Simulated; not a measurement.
C2H4ClFSi can be A, `F/C(Cl)=C\[SiH3]`, or B, `C=C(F)[SiH2]Cl`.

Computed with an electronic-structure code on PBE0-D4/def2-TZVP structures; ΔE is electronic, products minus reactants. CCSD(T)/CBS is the MP2 limit (def2-TZVPP, def2-QZVPP) plus CCSD(T) − MP2 in def2-TZVPP, frozen cores. Functionals use def2-TZVPP. B3LYP here is the variant with VWN-RPA as its local correlation; programs differ in this. One conformer a species, not always the lowest.

Q: Which isomer does CCSD(T)/CBS put lower? Give the gap. (Best estimate.)

A: The calculation gave: B, by 34.8 kcal/mol.

Q: Give E(B) − E(A) in kcal/mol with PBE-D4, CCSD(T)/def2-TZVPP, ωB97M-V, MP2/def2-TZVPP, B2PLYP, r2SCAN-D4, B3LYP. (An estimate is asked.)

A: Computed: PBE-D4 -30.9, CCSD(T)/def2-TZVPP -33.4, ωB97M-V -34.0, MP2/def2-TZVPP -33.5, B2PLYP -33.8, r2SCAN-D4 -32.5, B3LYP -33.5. None reverses the order clearly.

Largest T1 diagnostic: 0.012.

From PBE to PBE0 (25 % exact exchange), in def2-TZVPP and without D4, E(B) − E(A) moves by −1.6 kcal/mol. In def2-TZVPP, CCSD(T) changes the Hartree–Fock value by +4.2 kcal/mol (the triples alone add +0.9 kcal/mol) and MP2 changes it by +4.1 kcal/mol.

Wall-clock times of runs on species here (9 atoms): PBE-D4/def2-TZVPP single point (2 runs), 1.8 to 2.1 s each; CCSD(T)/def2-TZVPP single point (2 runs), 78 s to 1.8 min each. They ran on 4 threads of Arm Neoverse V1 or Arm Neoverse V2. The hosts were shared, so the times are rough. The program was a development build.
